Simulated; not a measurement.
Values are calculated unless marked as measured or tabulated.
Species: Pt I. Configuration: [Xe] 4f14 5d9 6s1.

Code: a radial shooting solver on a logarithmic mesh with Libxc functionals. Model: Dirac Kohn-Sham, OLYP, spin-unpolarised, spherical densities, finite nucleus; open shells fill j = l - 1/2 first; Fermi nuclear charge, rms radius 5.427 fm.

Energy parts (eV):
part                       energy
total                  -502033.81
kinetic                 573998.78
electron-nucleus      -1261973.25
Hartree                 195842.90
exchange-correlation     -9902.24

Orbitals (lengths in bohr, moments of r in powers of bohr; <r^-3> diverges for s and p1/2):
| orbital | occ. | eigenvalue (eV) | <r^-3> | small-component weight |
|---|---|---|---|---|
| 1s1/2 | 2 | -78265.27 | - | 8.74e-02 |
| 2s1/2 | 2 | -13746.35 | - | 2.00e-02 |
| 2p1/2 | 2 | -13179.71 | - | 2.01e-02 |
| 2p3/2 | 4 | -11451.27 | 19610 | 1.79e-02 |
| 3s1/2 | 2 | -3229.619 | - | 6.66e-03 |
| 3p1/2 | 2 | -2974.402 | - | 6.61e-03 |
| 3p3/2 | 4 | -2594.297 | 4537 | 5.98e-03 |
| 3d3/2 | 4 | -2168.305 | 791.7 | 5.87e-03 |
| 3d5/2 | 6 | -2086.257 | 660.0 | 5.70e-03 |
| 4s1/2 | 2 | -693.8934 | - | 2.25e-03 |
| 4p1/2 | 2 | -585.4453 | - | 2.15e-03 |
| 4p3/2 | 4 | -494.7887 | 1084 | 1.91e-03 |
| 4d3/2 | 4 | -316.8683 | 169.0 | 1.71e-03 |
| 4d5/2 | 6 | -299.9803 | 137.7 | 1.65e-03 |
| 5s1/2 | 2 | -101.5012 | - | 5.52e-04 |
| 4f5/2 | 6 | -72.3616 | 28.09 | 1.27e-03 |
| 4f7/2 | 8 | -68.8863 | 26.70 | 1.25e-03 |
| 5p1/2 | 2 | -66.8824 | - | 4.68e-04 |
| 5p3/2 | 4 | -51.9121 | 175.2 | 3.95e-04 |
| 5d3/2 | 4 | -6.8263 | 14.12 | 2.00e-04 |
| 5d5/2 | 5 | -5.4774 | 10.86 | 1.82e-04 |
| 6s1/2 | 1 | -5.3043 | - | 5.59e-05 |
| 6p1/2 | 0 | -1.1141 | - | 1.73e-05 |

The highest occupied level is 6s1/2 at -5.304 eV. Summed over all electrons, <r^2> = 61.35 bohr^2, which gives a Langevin (diamagnetic) susceptibility term of -48.6 x 10^-6 cm^3/mol.

Time and hardware: the run behind this took 0.25 s of wall time on one thread (processor not recorded).
